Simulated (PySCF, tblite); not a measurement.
Isomers of C5H9ClSSi. Computed values, GFN2-xTB/tblite, gas phase, harmonic and unscaled. Against measured fundamentals such values can be off by several per cent, at times by over 20. Modes of hydrogen on silicon can be 10 to 20 % off. One conformer each.

Electronic energies: PBE0/pcSseg-1 single points on the GFN2-xTB geometries (PySCF, gas phase).

| SMILES | electronic energy, lowest = 0 (kcal/mol) |
| --- | --- |
| C#CCS[Si@H](Cl)CC | 12.3 |
| C[C@@H]1CC=C(Cl)S[SiH2]1 | 13.1 |
| C=C/C=C(\C)S[SiH2]Cl | 0.0 |

Question: How do GFN2-xTB zero-point energies change the relative energies?

Answer: 
```
                  SMILES  ZPE (kcal/mol)  of it from modes above 1550 cm⁻¹  electronic (kcal/mol)  with ZPE, lowest = 0 (kcal/mol)  lowest mode (cm⁻¹)  rings
    C=C/C=C(\C)S[SiH2]Cl            75.9                              42.0                    0.0                              0.0                  13      0
       C#CCS[Si@H](Cl)CC            77.1                              41.4                   12.3                             13.4                  22      0
C[C@@H]1CC=C(Cl)S[SiH2]1            77.9                              39.0                   13.1                             15.1                  37      1
```

The zero-point energies span 2.0 kcal/mol, from `C=C/C=C(\C)S[SiH2]Cl` to `C[C@@H]1CC=C(Cl)S[SiH2]1`. The order is unchanged.

Question: And how do the electronic energies of GFN2-xTB itself compare?

Answer: `C=C/C=C(\C)S[SiH2]Cl` 0.0; `C#CCS[Si@H](Cl)CC` 20.4; `C[C@@H]1CC=C(Cl)S[SiH2]1` 8.1 kcal/mol, lowest = 0. Against the energies above, taken from the same isomer `C=C/C=C(\C)S[SiH2]Cl`, the largest difference is 8.1 kcal/mol.

Wall time of the runs with 17 atoms in the input: PBE0/pcSseg-1 NMR shielding in PySCF (3 runs), 45 to 85 s each. They ran on one thread of Arm Neoverse N1 or Arm Neoverse V1. The hosts were shared with other jobs.
